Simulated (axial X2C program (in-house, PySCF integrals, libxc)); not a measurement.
# CnS with a deliberately poor setting

Computed with an in-house all-electron X2C program for linear molecules (integrals from PySCF).

Input file and command:
```json
{
 "zs": [
  112,
  16
 ],
 "q": 0,
 "bas": [
  "dyall-v2z",
  "dyall-v2z"
 ],
 "levels": [
  "PBE0",
  "HF",
  "TPSS",
  "PW91"
 ],
 "cc": false,
 "r0": 2.31,
 "npts": 10,
 "nst": 2,
 "ntry": 6,
 "opt": {
  "auxb": 6.0
 }
}
```
```bash
python so2c_b.py task.json out
```

Keys: zs atomic numbers; q charge; bas basis sets; levels methods; cc coupled cluster on or off; r0 starting distance in Å; npts points on the curve; nst determinants followed; ntry starts of the search; auxb ratio of fitting exponents. HF also brings MP2.

One numerical setting was spoiled on purpose. Which, and what came out?

Density fitting set too sparse. States: spin-free M_S = 0, Λ = 0; 2c Ω = 0. The apparent results, which are not to be taken for properties of CnS:

```tsv
Hamiltonian	level	points converged	Re (Å)	ωe (cm⁻¹)	De (eV)	curve-fit residual (μEh)
spin-free	PBE0	10 of 10	2.245	419	0.09	1.9
spin-free	HF	10 of 10	2.138	524	0.45	0.4
spin-free	MP2	10 of 10	2.103	581	2.22	0.49
spin-free	TPSS	10 of 10	2.319	367	-0.37	0.86
spin-free	PW91	10 of 10	2.315	371	-0.23	0.96
2c	PBE0	10 of 10	2.196	468	0.90	1.2
2c	HF	10 of 10	2.087	587	1.18	0.38
2c	MP2	10 of 10	2.077	618	3.00	0.74
2c	TPSS	10 of 10	2.268	409	0.40	0.56
2c	PW91	10 of 10	2.271	405	0.60	0.8
```

Timing: 11 timed runs behind this (inputs of 2 atoms) took 1.8 to 31 s of wall time each (median 4 s), on one thread of Arm Neoverse V1. The hosts were shared, so the times are rough.
